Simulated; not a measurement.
The numbers below are computed, except where a source is named.
Bh13+, 94 electrons, occupied as [Hg] 5f8 6p4 6d2 (not the ground configuration).

Level of theory: scalar-relativistic Kohn-Sham, PBE, spin-polarised, spherical densities, finite nucleus; open shells are filled with parallel spins first (spin-orbit coupling, left out, can overturn this in heavy ions); Fermi nuclear charge, rms radius 5.97 fm (estimated from 0.836 A^(1/3) + 0.57 fm) (a radial shooting solver on a logarithmic mesh with Libxc functionals).

Energy parts (hartree):
part                        energy
total                  -41422.6053
kinetic                 52848.8283
electron-nucleus      -107723.9977
Hartree                 14067.0597
exchange-correlation     -614.4956

Orbitals (lengths in bohr, moments of r in powers of bohr):
1s up: occ. 1; eigenvalue (hartree) -6252.105; <1/r> 166.8; <r^4> 8.308e-08; <r> 0.01069
1s down: occ. 1; eigenvalue (hartree) -6252.098; <1/r> 166.8; <r^4> 8.308e-08; <r> 0.01069
2s up: occ. 1; eigenvalue (hartree) -1252.531; <1/r> 39.42; <r^4> 0.00001044; <r> 0.04483
2s down: occ. 1; eigenvalue (hartree) -1252.518; <1/r> 39.42; <r^4> 0.00001044; <r> 0.04483
2p up: occ. 3; eigenvalue (hartree) -973.0152; <1/r> 29.46; <r^4> 0.00001161; <r> 0.04412
2p down: occ. 3; eigenvalue (hartree) -973.0013; <1/r> 29.46; <r^4> 0.00001161; <r> 0.04412
3s up: occ. 1; eigenvalue (hartree) -338.4366; <1/r> 14.21; <r^4> 0.0003689; <r> 0.1165
3s down: occ. 1; eigenvalue (hartree) -338.3712; <1/r> 14.21; <r^4> 0.0003688; <r> 0.1165
3p up: occ. 3; eigenvalue (hartree) -263.2942; <1/r> 11.50; <r^4> 0.0005118; <r> 0.1247
3p down: occ. 3; eigenvalue (hartree) -263.2225; <1/r> 11.50; <r^4> 0.0005116; <r> 0.1247
3d up: occ. 5; eigenvalue (hartree) -213.0602; <1/r> 10.43; <r^4> 0.0004074; <r> 0.1146
3d down: occ. 5; eigenvalue (hartree) -212.9994; <1/r> 10.43; <r^4> 0.0004072; <r> 0.1146
4s up: occ. 1; eigenvalue (hartree) -100.9320; <1/r> 6.234; <r^4> 0.006952; <r> 0.2488
4s down: occ. 1; eigenvalue (hartree) -100.8836; <1/r> 6.232; <r^4> 0.006951; <r> 0.2488
4p up: occ. 3; eigenvalue (hartree) -76.53272; <1/r> 5.196; <r^4> 0.01073; <r> 0.2755
4p down: occ. 3; eigenvalue (hartree) -76.49145; <1/r> 5.196; <r^4> 0.01071; <r> 0.2755
4d up: occ. 5; eigenvalue (hartree) -57.38813; <1/r> 4.667; <r^4> 0.01305; <r> 0.2843
4d down: occ. 5; eigenvalue (hartree) -57.34089; <1/r> 4.668; <r^4> 0.01301; <r> 0.2842
4f up: occ. 7; eigenvalue (hartree) -38.97420; <1/r> 4.321; <r^4> 0.01225; <r> 0.2714
4f down: occ. 7; eigenvalue (hartree) -38.90608; <1/r> 4.322; <r^4> 0.01220; <r> 0.2713
5s up: occ. 1; eigenvalue (hartree) -31.93502; <1/r> 2.943; <r^4> 0.1027; <r> 0.4940
5s down: occ. 1; eigenvalue (hartree) -31.74590; <1/r> 2.951; <r^4> 0.1020; <r> 0.4931
5p up: occ. 3; eigenvalue (hartree) -23.84271; <1/r> 2.464; <r^4> 0.1761; <r> 0.5629
5p down: occ. 3; eigenvalue (hartree) -23.61955; <1/r> 2.470; <r^4> 0.1748; <r> 0.5618
5d up: occ. 5; eigenvalue (hartree) -16.89826; <1/r> 2.122; <r^4> 0.2918; <r> 0.6312
5d down: occ. 5; eigenvalue (hartree) -16.65559; <1/r> 2.128; <r^4> 0.2891; <r> 0.6297
6s up: occ. 1; eigenvalue (hartree) -11.98380; <1/r> 1.422; <r^4> 1.431; <r> 0.9631
6s down: occ. 1; eigenvalue (hartree) -11.70771; <1/r> 1.423; <r^4> 1.438; <r> 0.9632
5f up: occ. 7; eigenvalue (hartree) -10.34565; <1/r> 1.746; <r^4> 0.6009; <r> 0.7368
5f down: occ. 1; eigenvalue (hartree) -10.08457; <1/r> 1.753; <r^4> 0.5968; <r> 0.7346
6p up: occ. 3; eigenvalue (hartree) -9.43844; <1/r> 1.188; <r^4> 2.623; <r> 1.120
6p down: occ. 1; eigenvalue (hartree) -9.16874; <1/r> 1.182; <r^4> 2.688; <r> 1.126
6d up: occ. 2; eigenvalue (hartree) -7.11981; <1/r> 0.9956; <r^4> 5.085; <r> 1.317
6d down: occ. 0; eigenvalue (hartree) -6.88396; <1/r> 0.9808; <r^4> 5.354; <r> 1.333

The highest occupied level is 6d up at -193.74 eV. Spin moment in Bohr magnetons: 10. The electron density at the nucleus is 2.567e+07 e/bohr^3 (large components only). The spin density at the nucleus is -275.7 e/bohr^3 (1s -21.3, 2s -16.0, 3s -83.8, 4s 96.4, 5s -225.6, 6s -25.5). The density falls to 0.001 e/bohr^3 at r = 2.48 bohr. Summed over all electrons, <r^2> = 26.71 bohr^2, which gives a Langevin (diamagnetic) susceptibility term of -21.2 x 10^-6 cm^3/mol.

Time and hardware: the run behind this took 0.25 s on one thread (processor not recorded).
